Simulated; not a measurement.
Molecular dynamics of BClFH4N

The input (input.yaml):

```yaml
crystal:
  periodic: [false, false, false]
  atoms:
    - { symbol: B, position_ang: [-0.053282, -0.422205, -0.015107] }
    - { symbol: F, position_ang: [-0.358208, 0.314549, 1.583398] }
    - { symbol: H, position_ang: [1.03744, -0.018952, -0.307998] }
    - { symbol: Cl, position_ang: [-1.444357, 0.001503, -1.061591] }
    - { symbol: "N", position_ang: [-0.151533, -1.75164, 0.69414] }
    - { symbol: H, position_ang: [-0.949123, -2.335373, 0.447359] }
    - { symbol: H, position_ang: [0.700052, -2.306539, 0.747542] }
    - { symbol: H, position_ang: [-0.352786, -0.760843, 1.675156] }
basis:
  gaussian: { orbitals: def2-SVP }
hamiltonian:
  xc: b3lyp
  dispersion: d4
md:
  timestep: 0.5
  n_steps: 200
  ensemble: nve
  temperature: 300.0
  initial_velocities: maxwell_boltzmann
  seed: 2440
```

Command:

```bash
$ dft run input.yaml --threads 1 --pin off --max-ram 2048MiB --backend cpu --events-out ev --progress --plain --runs-dir out
```

It starts at the highest image of a converged band, a first-order saddle point between two minima.

Output, in part (step lines, the closing report, with atoms numbered from 0):

```
md step     0: t =     0.00 fs  T =   300.0 K  F+E_penalty+E_count = -17465.94332972 eV  E_kin = 0.232668 eV  conserved = -17465.71066172 eV  (25 SCF iters)
[... lines left out ...]
Total energy: -17466.12374373 eV, -641.8682086182 hartree
Atom 0 at     0.021517    -0.980424    -0.717589 Å, force     0.235451    -0.561960     0.332777 eV/Å
Atom 1 at    -0.408941     0.947289     2.518263 Å, force    -0.263121    -0.777796    -0.498013 eV/Å
Atom 2 at     1.068972    -0.741799    -1.258452 Å, force    -0.057564     0.103955     0.080649 eV/Å
Atom 3 at    -1.443001    -0.064564    -1.145806 Å, force     0.063304     0.049353     0.009490 eV/Å
Atom 4 at    -0.106333    -2.009521     0.235332 Å, force    -0.356265     1.172981    -0.812375 eV/Å
Atom 5 at    -1.050544    -2.235826     0.500461 Å, force    -0.257378    -0.413841     0.416666 eV/Å
Atom 6 at     0.610928    -2.656493     0.504235 Å, force     0.335975    -0.255427     0.112444 eV/Å
Atom 7 at    -0.715519     0.180194     2.066653 Å, force     0.299598     0.682734     0.358362 eV/Å
Dipole moment:     0.001377    -0.763894     0.035707 e Å
```

The steps, from the saved trajectory:

```tsv
time (fs)	T (K)	potential energy less start (eV)	conserved less start (meV/atom)
0	300	0.000	0.00
3	202	0.077	0.06
6	154	0.113	0.01
9	82	0.169	0.05
12	111	0.147	0.05
15	174	0.098	0.03
18	233	0.052	0.01
21	246	0.042	0.06
24	292	0.006	0.05
27	386	-0.067	-0.04
30	405	-0.081	0.04
33	444	-0.112	0.04
36	524	-0.174	-0.08
39	471	-0.132	0.10
42	503	-0.157	0.07
45	649	-0.272	-0.12
48	708	-0.317	-0.04
51	678	-0.292	0.09
54	715	-0.322	-0.11
57	687	-0.301	-0.09
60	622	-0.249	0.11
63	691	-0.304	-0.11
66	662	-0.282	-0.15
69	565	-0.205	0.12
72	641	-0.264	0.04
75	706	-0.316	-0.14
78	576	-0.214	0.04
81	469	-0.129	0.19
84	516	-0.168	-0.01
87	557	-0.200	-0.09
90	486	-0.143	0.09
93	458	-0.121	0.10
96	543	-0.190	-0.16
99	538	-0.186	-0.14
```

All steps were run. The conserved energy stayed within 0.19 meV per atom of its start (net change -0.12 meV per atom), so the integration is sound. The kinetic energy rose, since the run started high on the potential surface and went downhill. It ends in pieces (BClH3N + FH), so much of that is their flight and rotation, not heat. A run of 0.1 ps of so small a system gives no equilibrium averages. The orbitals stay closed-shell, which can raise the energy where a bond breaks towards radicals; this wasn't checked here.

Between its relaxed ends the band would form F2–H8 and break B1–F2, N5–H8. These pairs go: F2–H8 1.08 → 0.94 Å, B1–F2 1.79 → 3.79 Å, N5–H8 1.41 → 2.92 Å. In the last frame they stand as after the step (other bonds may differ from the relaxed reactants and products). It ends as BClH3N + FH. Pairs count as bonded within 1.25 times the sum of covalent radii (0.12 Å more for H–H).

Last frame:

```xyz
8
Properties=species:S:1:pos:R:3
B 0.021 -0.980 -0.718
F -0.409 0.947 2.518
H 1.069 -0.742 -1.258
Cl -1.443 -0.065 -1.146
N -0.106 -2.010 0.235
H -1.050 -2.236 0.500
H 0.611 -2.656 0.504
H -0.716 0.180 2.067
```

The run took 7.8 min on 1 thread of Arm Neoverse V2, on a shared host, peak memory 0.15 GiB.
